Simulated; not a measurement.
Coupled-cluster diagnostics for the cluster BC4.

Geometry of the doublet (r2SCAN-D4/def2-SVP):

```xyz
5

B     0.0499    0.0616    0.0256
C    -2.2128    1.2365    0.8144
C    -1.0604    0.8146    0.4989
C     1.2042   -0.6373   -0.4251
C     2.0191   -1.4755   -0.9138
```

Correlated methods freeze 5 core orbitals. In CCSD on the charge 0 doublet the largest single amplitude is 0.20, so its Hartree–Fock determinant may place the open shell otherwise than the density functionals do. Another isomer (doublet) lies 0.54 eV lower at PBE0-D4/def2-TZVP; other spin states weren't run for this one.

(1) Estimate the CCSD(T) correlation energy, the shares of MP2 and (T), T1 and the reference's ⟨S²⟩ for: charge 0, doublet, own geometry in def2-TZVPP; and the rough time on 4 threads of Intel Xeon Platinum 8259CL on a shared host.

## Answers

(1) 
| state | basis | correlation (eV) | MP2 share (%) | (T) share (%) | T1 | ⟨S²⟩ (pure) | wall time | remarks |
| --- | --- | --- | --- | --- | --- | --- | --- | --- |
| charge 0, doublet, own geometry | def2-TZVPP | -18.002 | 86.5 | 6.6 | 0.055 | 1.15 (0.75) | 36 s | large T1 (0.055), spin-contaminated (⟨S²⟩ 1.15) |
Customary marks for T1 are 0.02 (closed shells), 0.045 (open shells) and about 0.05 (3d metals). T1 exceeds 0.02 in 1 of 1 rows and 0.045 in 1; the higher it lies, the less the single-reference result can be trusted.
